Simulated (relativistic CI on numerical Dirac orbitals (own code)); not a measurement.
## What each ingredient does to the levels of Sg XXXIX

Base calculation: Dirac-Coulomb-Breit CI, orbitals from a KLI potential per configuration, model QED (radiative potential, 1s self-energy scaled to tabulated hydrogen-like ionisation energies), unscaled Slater integrals.

Configuration list (outside the closed core [Kr] 4d10): 4f¹⁴5s²5p⁶, 4f¹⁴5s²5p⁵5d, 4f¹⁴5s²5p⁵5f, 4f¹⁴5s5p⁶5d, 4f¹⁴5s²5p⁵5g, 4f¹⁴5s5p⁶5f, 4f¹⁴5s²5p⁵6s, 4f¹⁴5s5p⁶5g, 4f¹⁴5s²5p⁵6p, 4f¹⁴5s²5p⁵6d, 4f¹⁴5s5p⁶6s, 4f¹³5s²5p⁶5d, 4f¹⁴5s²5p⁵6f, 4f¹⁴5s5p⁶6p, 4f¹⁴5p⁶5d5f, 4f¹⁴5p⁶5d², 4f¹⁴5p⁵5d³, 4f¹⁴5p⁵5d²5f, 4f¹⁴5p⁵5d²5g, 4f¹⁴5p⁵5d²6s, 4f¹⁴5p⁶5f², 4f¹⁴5p⁵5d5f², 4f¹⁴5p⁵5f³, 4f¹⁴5p⁵5f²5g, 4f¹⁴5p⁵5f²6s, 4f¹⁴5p⁶5g², 4f¹⁴5p⁵5d5g², 4f¹⁴5p⁵5f5g², 4f¹⁴5p⁵5g³, 4f¹⁴5p⁵5g²6s. Double excitations out of closed p, d and f shells are left out; levels of such configurations are missing from the list, as are those of other unlisted configurations, and high levels can miss mixing partners. These lack a partner that the ground configuration has and come out too high: 4f¹⁴5s²5p⁵6p, 4f¹⁴5s²5p⁵6d, 4f¹³5s²5p⁶5d, 4f¹⁴5s²5p⁵6f.

Variants: (1) valence Slater integrals scaled by 0.9; (2) configuration mixing switched off; (3) one mean potential for all configurations. Shifts of the energy above 4f¹⁴5s²5p⁶ ¹S0, in eV, for the lowest level and the first level of each name with at least 55 % of one term (blank where a level changes its place among those of its configuration and J or its character, or is not in the variant):

| Level | Base | Δ(1) | Δ(2) | Δ(3) |
| --- | --- | --- | --- | --- |
| 4f¹⁴5s²5p⁶ ¹S0 | 0.000 | 0.000 | 0.000 | 0.000 |
| 4f¹⁴5s²5p⁵5d ³P°0 | 141.386 | +0.737 | -0.166 | -0.124 |
| 4f¹⁴5s²5p⁵5d ³P°1 | 145.865 | +0.391 | -0.163 | -0.125 |
| 4f¹⁴5s²5p⁵5d ³F°3 | 147.648 | +0.129 | +0.018 | -0.125 |
| 4f¹⁴5s²5p⁵5d ³F°4 | 174.562 | +0.444 | +0.127 | -0.123 |
| 4f¹⁴5s²5p⁵5d ³D°3 | 180.957 | -0.221 | -0.141 | -0.123 |
| 4f¹⁴5s²5p⁵5d ¹P°1 | 196.073 | -1.685 | -0.020 | -0.121 |
| 4f¹⁴5s²5p⁵5d ³F°2 | 322.730 | +0.365 | +0.231 | -0.115 |
| 4f¹⁴5s²5p⁵5f ³D1 | 361.040 | +0.878 | +2.011 | -0.269 |
| 4f¹⁴5s²5p⁵5f ³D2 | 365.572 | +0.477 | +1.206 | -0.270 |
| 4f¹⁴5s²5p⁵5f ³G4 | 367.171 | +0.095 | -0.009 | -0.273 |
| 4f¹⁴5s²5p⁵5f ³G5 | 372.845 | +0.308 | +0.031 | -0.271 |
| 4f¹⁴5s²5p⁵5f ³F4 | 378.309 | -0.252 | -0.109 | -0.271 |
| 4f¹⁴5s²5p⁵5f ¹D2 | 381.315 | -0.625 | +0.214 | -0.270 |

At this charge energies of transitions that change n are usually good to better than 1 %, and those within a shell (Δn = 0) to a few per cent.

Ionisation energy from the two ground configurations alone: base 1451.92 eV.

LS names give the leading component of a level, which can be under half, so a name can repeat, a term be missing and a line seem to break the LS rules.

Run times: 4 timed runs behind this took 5.3 to 6.8 s of wall time each, on one thread of Intel Xeon 6975P-C (Granite Rapids). The hosts were shared with other jobs, which can slow a run.
